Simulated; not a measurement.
Tb, 65 electrons, occupied as [Xe] 4f9 6s2.

Calculated with a radial shooting solver on a logarithmic mesh with Libxc functionals: non-relativistic Kohn-Sham, OLYP, spin-polarised, spherical densities, point nucleus; open shells are filled with parallel spins first (spin-orbit coupling, left out, can overturn this in heavy ions); relativity is left out, which matters for an element this heavy.

Energy parts (hartree):
total: -11234.2300
kinetic: 11231.3436
electron-nucleus: -26682.8045
Hartree: 4467.8159
exchange-correlation: -250.5851

Orbitals (lengths in bohr, moments of r in powers of bohr):
[
 {"orbital": "1s up", "occ.": "1", "eigenvalue (hartree)": "-1786.754", "<r>": "0.02334"},
 {"orbital": "1s down", "occ.": "1", "eigenvalue (hartree)": "-1786.754", "<r>": "0.02334"},
 {"orbital": "2s up", "occ.": "1", "eigenvalue (hartree)": "-285.4733", "<r>": "0.09925"},
 {"orbital": "2s down", "occ.": "1", "eigenvalue (hartree)": "-285.4697", "<r>": "0.09925"},
 {"orbital": "2p up", "occ.": "3", "eigenvalue (hartree)": "-271.8506", "<r>": "0.08415"},
 {"orbital": "2p down", "occ.": "3", "eigenvalue (hartree)": "-271.8485", "<r>": "0.08415"},
 {"orbital": "3s up", "occ.": "1", "eigenvalue (hartree)": "-62.99482", "<r>": "0.2558"},
 {"orbital": "3s down", "occ.": "1", "eigenvalue (hartree)": "-62.89957", "<r>": "0.2556"},
 {"orbital": "3p up", "occ.": "3", "eigenvalue (hartree)": "-56.90039", "<r>": "0.2455"},
 {"orbital": "3p down", "occ.": "3", "eigenvalue (hartree)": "-56.81415", "<r>": "0.2453"},
 {"orbital": "3d up", "occ.": "5", "eigenvalue (hartree)": "-45.55371", "<r>": "0.2175"},
 {"orbital": "3d down", "occ.": "5", "eigenvalue (hartree)": "-45.49204", "<r>": "0.2173"},
 {"orbital": "4s up", "occ.": "1", "eigenvalue (hartree)": "-12.23504", "<r>": "0.5770"},
 {"orbital": "4s down", "occ.": "1", "eigenvalue (hartree)": "-12.06737", "<r>": "0.5771"},
 {"orbital": "4p up", "occ.": "3", "eigenvalue (hartree)": "-9.83812", "<r>": "0.5902"},
 {"orbital": "4p down", "occ.": "3", "eigenvalue (hartree)": "-9.67018", "<r>": "0.5904"},
 {"orbital": "4d up", "occ.": "5", "eigenvalue (hartree)": "-5.55831", "<r>": "0.6239"},
 {"orbital": "4d down", "occ.": "5", "eigenvalue (hartree)": "-5.38956", "<r>": "0.6248"},
 {"orbital": "4f up", "occ.": "7", "eigenvalue (hartree)": "-0.32187", "<r>": "0.8325"},
 {"orbital": "4f down", "occ.": "2", "eigenvalue (hartree)": "-0.17005", "<r>": "0.8797"},
 {"orbital": "5s up", "occ.": "1", "eigenvalue (hartree)": "-1.54735", "<r>": "1.414"},
 {"orbital": "5s down", "occ.": "1", "eigenvalue (hartree)": "-1.47440", "<r>": "1.437"},
 {"orbital": "5p up", "occ.": "3", "eigenvalue (hartree)": "-0.91072", "<r>": "1.597"},
 {"orbital": "5p down", "occ.": "3", "eigenvalue (hartree)": "-0.85629", "<r>": "1.631"},
 {"orbital": "5d up", "occ.": "0", "eigenvalue (hartree)": "-0.07102", "<r>": "3.042"},
 {"orbital": "5d down", "occ.": "0", "eigenvalue (hartree)": "-0.05865", "<r>": "3.289"},
 {"orbital": "6s up", "occ.": "1", "eigenvalue (hartree)": "-0.11853", "<r>": "4.496"},
 {"orbital": "6s down", "occ.": "1", "eigenvalue (hartree)": "-0.11473", "<r>": "4.577"},
 {"orbital": "6p up", "occ.": "0", "eigenvalue (hartree)": "-0.04447", "<r>": "6.381"},
 {"orbital": "6p down", "occ.": "0", "eigenvalue (hartree)": "-0.04289", "<r>": "6.495"}
]

The highest occupied level is 6s down at -3.122 eV. For comparison, the ionisation energy in NIST's Atomic Spectra Database is 5.864 eV (measured). In exact Kohn-Sham theory the highest level is minus the ionisation energy, but local and semilocal functionals leave it too shallow, through self-interaction and a potential that decays too fast; potentials with the right tail come closer. Summed over all electrons, <r^2> = 86.77 bohr^2, which gives a Langevin (diamagnetic) susceptibility term of -68.7 x 10^-6 cm^3/mol.

The calculation behind this took 0.3 s of wall time on one thread (processor not recorded).
